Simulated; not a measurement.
Spin polarisation of the 6d4 shell in the bohrium ion Bh3+. Start: [Rn] 5f14 6d(up 2, down 2); electrons of 6d are moved from spin down to spin up, other shells keep equal spins. Calculated with a radial shooting solver on a logarithmic mesh with Libxc functionals: scalar-relativistic Kohn-Sham, PBEsol, spin-polarised, spherical densities, finite nucleus; Fermi nuclear charge, rms radius of each element as measured or else 0.836 A^(1/3) + 0.57 fm.

moment (Bohr magnetons),E - E(0) (eV),e(6d up) (eV),e(6d down) (eV),5f down minus up (eV)
0,0.000,-30.900,-30.900,0.000
1,-0.182,-31.243,-30.515,0.124
2,-0.729,-31.548,-30.083,0.250
3,-1.647,-31.818,-29.605,0.377
4,-2.944,-32.053,-29.058,0.506

At moment 4 the spin-polarisation energy is -2.944 eV and the 6d exchange splitting 2.995 eV, that is 0.749 eV per Bohr magneton; E = -I m^2/4 would give I = 0.736 eV.

Run times: 5 timed runs behind this needed 0.37 to 0.38 s of wall time each (median 0.37 s), on one thread (processor not recorded).
